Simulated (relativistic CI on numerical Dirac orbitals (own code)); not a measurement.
Line list: Electric-dipole lines, Hs⁵⁷⁺

These numbers are calculated, not measured: Dirac-Coulomb-Breit CI, orbitals from a KLI potential per configuration, model QED, unscaled Slater integrals (own radial code, finite nucleus).

Configuration list (outside the closed core [Ar] 3d10 4p6 4d10): 4s²4f⁵, 4s²4f⁴5s, 4s²4f⁴5p, 4s²4f³5s², 4s4f⁶, 4s²4f³5s5p, 4s²4f³5p², 4s²4f⁴6s. Levels of other configurations are missing.

```
λ vac (Å)                 Lower                 Upper   A (s⁻¹)  log gf  S velocity/length
   19.705     4s²4f⁵ ⁴G°5/2 [1]  4s²4f⁴5s ⁴H7/2 [199]  1.39e+07   -5.19               0.35
   20.624     4s²4f⁵ ⁴G°7/2 [2]  4s²4f⁴5s ²H9/2 [200]  2.19e+06   -5.85               0.40
   20.684     4s²4f⁵ ⁴G°7/2 [2]  4s²4f⁴5s ⁴H7/2 [199]  6.45e+06   -5.48               0.39
   20.884     4s²4f⁵ ²H°9/2 [7]  4s²4f⁴5s ²H9/2 [200]  8.16e+06   -5.27               0.38
   20.943    4s²4f⁵ ²I°11/2 [8]  4s²4f⁴5s ²H9/2 [200]  2.18e+07   -4.84               0.40
   20.946     4s²4f⁵ ²H°9/2 [7]  4s²4f⁴5s ⁴H7/2 [199]  6.03e+06   -5.50               0.44
   21.334   4s²4f⁵ ²H°11/2 [13]  4s²4f⁴5s ²H9/2 [200]  7.78e+06   -5.28               0.42
   21.339    4s²4f⁵ ²D°5/2 [12]  4s²4f⁴5s ⁴H7/2 [199]  1.99e+05   -6.96               0.40
   21.862    4s²4f⁵ ⁶H°9/2 [15]  4s²4f⁴5s ²H9/2 [200]  1.42e+06   -5.99               0.27
   21.929    4s²4f⁵ ⁶H°9/2 [15]  4s²4f⁴5s ⁴H7/2 [199]  2.51e+05   -6.84               1.26
   21.993   4s²4f⁵ ⁶H°11/2 [21]  4s²4f⁴5s ²H9/2 [200]  7.14e+05   -6.29               0.44
   21.994    4s²4f⁵ ⁶F°5/2 [17]  4s²4f⁴5s ⁴H7/2 [199]  7.89e+05   -6.34               0.44
   22.159    4s²4f⁵ ⁴G°7/2 [26]  4s²4f⁴5s ²H9/2 [200]  3.51e+06   -5.59               0.37
   22.183    4s²4f⁵ ⁴I°9/2 [27]  4s²4f⁴5s ²H9/2 [200]  4.66e+05   -6.46               0.89
   22.229    4s²4f⁵ ⁴G°7/2 [26]  4s²4f⁴5s ⁴H7/2 [199]  8.12e+06   -5.32               0.48
   22.240    4s²4f⁵ ⁴H°9/2 [31]  4s²4f⁴5s ²H9/2 [200]  9.54e+06   -5.15               0.38
   22.253    4s²4f⁵ ⁴I°9/2 [27]  4s²4f⁴5s ⁴H7/2 [199]  2.24e+06   -5.88               0.25
   22.267   4s²4f⁵ ²H°11/2 [34]  4s²4f⁴5s ²H9/2 [200]  1.10e+07   -5.09               0.46
   22.310    4s²4f⁵ ⁴H°9/2 [31]  4s²4f⁴5s ⁴H7/2 [199]  3.97e+06   -5.63               0.63
   22.370   4s²4f⁵ ⁶F°11/2 [38]  4s²4f⁴5s ²H9/2 [200]  1.50e+06   -5.95               0.47
   22.468    4s²4f⁵ ⁴G°5/2 [39]  4s²4f⁴5s ⁴H7/2 [199]  4.18e+06   -5.60               0.45
   22.522   4s²4f⁵ ²H°11/2 [43]  4s²4f⁴5s ²H9/2 [200]  1.40e+07   -4.97               0.45
   22.546    4s²4f⁵ ²F°7/2 [41]  4s²4f⁴5s ⁴H7/2 [199]  2.73e+06   -5.78               0.28
   22.587    4s²4f⁵ ⁴G°5/2 [42]  4s²4f⁴5s ⁴H7/2 [199]  3.50e+06   -5.67               0.45
   22.609   4s²4f⁵ ²H°11/2 [46]  4s²4f⁴5s ²H9/2 [200]  7.94e+06   -5.22               0.47
   22.631    4s²4f⁵ ²G°9/2 [47]  4s²4f⁴5s ²H9/2 [200]  6.88e+06   -5.28               0.20
   22.642    4s²4f⁵ ⁴G°7/2 [48]  4s²4f⁴5s ²H9/2 [200]  9.75e+05   -6.13               0.32
   22.715    4s²4f⁵ ⁴G°7/2 [48]  4s²4f⁴5s ⁴H7/2 [199]  1.43e+06   -6.05               0.55
   22.716    4s²4f⁵ ²D°5/2 [49]  4s²4f⁴5s ⁴H7/2 [199]  3.85e+05   -6.62               0.46
   22.891    4s²4f⁵ ⁴I°9/2 [53]  4s²4f⁴5s ²H9/2 [200]  9.02e+06   -5.15               0.31
   22.965    4s²4f⁵ ⁴I°9/2 [53]  4s²4f⁴5s ⁴H7/2 [199]  1.10e+06   -6.16               1.38
   23.044   4s²4f⁵ ²H°11/2 [57]  4s²4f⁴5s ²H9/2 [200]  4.07e+06   -5.49               0.49
   23.189    4s²4f⁵ ²H°9/2 [58]  4s²4f⁴5s ⁴H7/2 [199]  3.10e+05   -6.70               0.25
   23.277   4s²4f⁵ ²H°11/2 [61]  4s²4f⁴5s ²H9/2 [200]  8.39e+05   -6.17               0.51
   23.371    4s²4f⁵ ⁴D°5/2 [62]  4s²4f⁴5s ⁴H7/2 [199]  4.33e+05   -6.55               0.48
   23.444    4s²4f⁵ ⁴F°5/2 [67]  4s²4f⁴5s ⁴H7/2 [199]  1.41e+06   -6.03               0.49
   23.561    4s²4f⁵ ⁶F°7/2 [70]  4s²4f⁴5s ⁴H7/2 [199]  2.80e+05   -6.73               0.82
   23.718    4s²4f⁵ ²H°9/2 [83]  4s²4f⁴5s ²H9/2 [200]  2.77e+06   -5.63               0.32
   23.780   4s²4f⁵ ⁴K°11/2 [87]  4s²4f⁴5s ²H9/2 [200]  3.94e+05   -6.48               0.48
   23.868   4s²4f⁵ ²H°11/2 [92]  4s²4f⁴5s ²H9/2 [200]  4.00e+05   -6.47               0.50
   23.933    4s²4f⁵ ⁴H°7/2 [91]  4s²4f⁴5s ⁴H7/2 [199]  3.92e+05   -6.57               0.40
   24.080  4s²4f⁵ ²H°11/2 [103]  4s²4f⁴5s ²H9/2 [200]  5.14e+05   -6.35               0.55
   24.219   4s²4f⁵ ²H°9/2 [110]  4s²4f⁴5s ²H9/2 [200]  5.20e+05   -6.34               0.37
   24.597   4s²4f⁵ ²F°5/2 [122]  4s²4f⁴5s ⁴H7/2 [199]  3.69e+05   -6.57               0.54
   24.662   4s²4f⁵ ²H°9/2 [126]  4s²4f⁴5s ²H9/2 [200]  5.33e+05   -6.31               0.29
```

Terms are leading LS components. Brackets give the number of a level in order of energy, since labels repeat. The list gives strong lines, with weight on those to low levels, among the lowest 200 of 2907 levels, so that lines to higher ones, which can be the strongest, are missing. Levels whose partners in the same complex of configurations lie outside the list can be far off, and so can their lines. Rates are taken at the computed energies, electric ones in the length gauge. A velocity-to-length ratio far from 1 marks an uncertain rate.

At this charge energies of transitions that change n are usually good to better than 1 %, and those within a shell (Δn = 0) to a few per cent.

LS names give the leading component of a level, which can be under half, so a name can repeat, a term be missing and a line seem to break the LS rules.

Timing: the run behind this took 1.2 s of wall time on one thread (processor not recorded).
